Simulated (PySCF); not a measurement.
Compound: C3H11NOSi3.
Atom-mapped SMILES: `[CH3:1][N:2]1[SiH2:3][C:4](=[O:5])[SiH2:6][C@H:7]1[SiH3:8]`

Geometry (GFN2-xTB, Å), atoms numbered from 1 in this order:
```
atom  x, y, z in Å
C1    -1.676   -0.548    1.249
N2    -0.417   -0.559    0.557
Si3    0.021   -1.879   -0.446
C4     1.787   -1.250   -0.874
O5     2.584   -1.835   -1.575
Si6    2.059    0.467   -0.040
C7     0.222    0.750    0.428
Si8   -0.702    1.937   -0.763
H9    -2.469   -0.077    0.657
H10   -1.585   -0.003    2.192
H11   -1.974   -1.572    1.465
H12   -0.755   -2.076   -1.681
H13    0.000   -3.100    0.360
H14    2.593    1.490   -0.936
H15    2.902    0.316    1.149
H16    0.194    1.215    1.424
H17   -0.814    1.301   -2.077
H18   -2.043    2.253   -0.262
H19    0.065    3.180   -0.836
```

Probes without a nucleus sit at each ring's centroid and 1 Å off its mean plane on both sides; NICS is minus the shielding there, NICSzz its component along the normal. Level: GIAO PBE0/pcSseg-1 (PySCF, non-relativistic, gas phase) on the GFN2-xTB geometry, one conformer.

Ring bond lengths (Å), with Mayer bond orders in brackets: N2–Si3 1.714 (0.97), Si3–C4 1.922 (0.82), C4–Si6 1.928 (0.81), Si6–C7 1.916 (0.87), C7–N2 1.463 (0.89).

Give the NICS values of each ring in ppm.

| ring | type | NICS(0) | NICS(1), two faces | NICS(1)zz, two faces | rms pucker (Å) | centre to ring atoms, mean (Å) |
| --- | --- | --- | --- | --- | --- | --- |
| N2–Si3–C4–Si6–C7 | 5-membered ring with N and 2 Si; formal bonds all single | 5.7 | 0.9 / 0.7 | -1.5 / 0.6 | 0.14 | 1.50 |

What can be read from them?

- N2–Si3–C4–Si6–C7: mean NICS(1)zz -0.5 ppm, near zero. Si3, Si6, C7 have four or more neighbours, so the value isn't read as a sign of a π ring current.

What is the mean of the two in-plane components of NICS at the second NICS(1) probe listed for ring N2–Si3–C4–Si6–C7, 1 Å off the ring?

The isotropic value is a third of the trace: (3 × 0.7 − (0.6))/2 = 0.7 ppm.

How shielded are the nuclei of the rings and their hydrogens (means over atoms taken as equivalent)?

```
atoms                   environment  σ isotropic (ppm)  principal values of the symmetric part, first atom (ppm)
   N2        silicon-bound nitrogen              240.9                                       211.9, 250.6, 260.1
  Si3                  SiH2 silicon              421.9                                       330.5, 418.4, 516.8
   C4               carbonyl carbon             -141.1                                      -366.0, -117.9, 60.6
  Si6                  SiH2 silicon              425.7                                       359.1, 404.3, 513.6
   C7  sp3 carbon bound to nitrogen              154.3                                       125.6, 129.5, 207.8
  H12                 Si–H hydrogen              27.39                                          23.1, 25.5, 33.5
  H13                 Si–H hydrogen              27.35                                          23.0, 25.7, 33.4
  H14                 Si–H hydrogen              27.90                                          23.8, 26.6, 33.2
  H15                 Si–H hydrogen              27.44                                          23.6, 25.3, 33.4
  H16              methine hydrogen              28.68                                          25.0, 27.4, 33.7
```

Timing: the PBE0/pcSseg-1 NMR shielding run behind this (19 atoms in its input) took 1.7 min of wall time on one thread of AMD EPYC, with a peak memory of 0.97 GiB. The host was shared, so the time is rough.
